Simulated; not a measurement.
Computed with an electronic-structure code on PBE0-D4/def2-TZVP structures; ΔE is electronic, products minus reactants. CCSD(T)/CBS adds triple-zeta CCSD(T) − MP2 to the extrapolated MP2 energy (def2 sets, frozen cores). def2 core potentials past Kr. For Sb outer-core shells are correlated without core-valence functions, which leaves a few kJ/mol of doubt a bond. One conformer a species, not always the lowest.

Reaction (redistribution): `C=C(F)BC` + `SC[SiH2][SbH2]` → `C=C(F)BS` + `CC[SiH2][SbH2]`

`C=C(F)BC`:

```xyz
11

C    -0.274    0.569   -1.660
C    -0.894    0.631   -0.483
F    -2.075    1.291   -0.433
B    -0.392    0.019    0.849
C     0.934   -0.779    0.985
H     0.671    0.050   -1.738
H    -0.689    1.026   -2.551
H    -1.082    0.180    1.816
H     1.558   -0.314    1.758
H     0.710   -1.779    1.378
H     1.531   -0.892    0.079
```

`SC[SiH2][SbH2]`:

Cartesian coordinates in Å:
```
S -1.380 2.291 0.079
C -0.999 0.521 -0.032
Si 0.853 0.219 -0.142
Sb 1.481 -2.280 -0.218
H -0.579 2.570 1.120
H -1.455 -0.030 0.793
H -1.473 0.176 -0.954
H 1.393 0.885 -1.356
H 1.505 0.822 1.055
H 0.380 -2.611 1.049
H 0.273 -2.563 -1.395
```

`C=C(F)BS`:

Z-matrix (Å, degrees):
```
C
C 1 1.330
H 1 1.081 2 119.1
H 1 1.084 2 122.0 3 180.0
F 2 1.352 1 118.3 3 180.0
B 2 1.543 1 124.4 3 0.0
S 6 1.775 2 118.9 1 180.0
H 6 1.190 2 119.7 1 -0.0
H 7 1.343 6 97.2 2 180.0
```

`CC[SiH2][SbH2]`:

Cartesian coordinates in Å:
```
C -0.269 -1.344 -1.070
C 0.497 -1.147 0.234
Si 0.077 0.455 1.126
Sb 0.640 2.480 -0.368
H -0.020 -2.298 -1.541
H -1.349 -1.330 -0.905
H -0.042 -0.555 -1.792
H 1.577 -1.162 0.051
H 0.294 -1.972 0.925
H 0.890 0.584 2.368
H -1.362 0.464 1.511
H -0.132 3.539 0.727
H -0.800 2.287 -1.266
```

| level | ΔE (eV) |
| --- | --- |
| SCS-MP2/def2-QZVPP | -0.96 |
| CCSD/CBS(def2) | -0.94 |

(1) What does CCSD(T)/CBS give? (Estimate.)

Largest T1 diagnostic among the species: 0.014.

## Answers

(1) The calculation gave: -0.96 eV. The listed levels differ from it by 0.00, 0.02 eV.

In def2-TZVPP, CCSD(T) changes the Hartree–Fock value by −0.08 eV (the triples alone add −0.02 eV) and MP2 changes it by −0.10 eV.

CCSD(T)/CBS has its own doubt, a few kJ/mol and more with outer-core shells, so smaller differences from it don't rank the levels.

Wall times of runs on species here (9 to 13 atoms): PBE0-D4/def2-TZVPP single point (4 runs), 1.1 to 4.3 s each; MP2/def2-QZVPP single point (4 runs), 11 to 33 s each; PBE0-D4/def2-TZVP relaxation (4 runs), 9 to 39 s each; PBE0-D4/def2-TZVP vibrational analysis (2 runs), 59 s to 2.9 min each; CCSD(T)/def2-TZVPP single point (4 runs), 29 s to 4.2 min each. They ran on 2 to 4 threads of various Arm Neoverse and Intel Xeon processors. The hosts were shared with other jobs. The program was a development build.
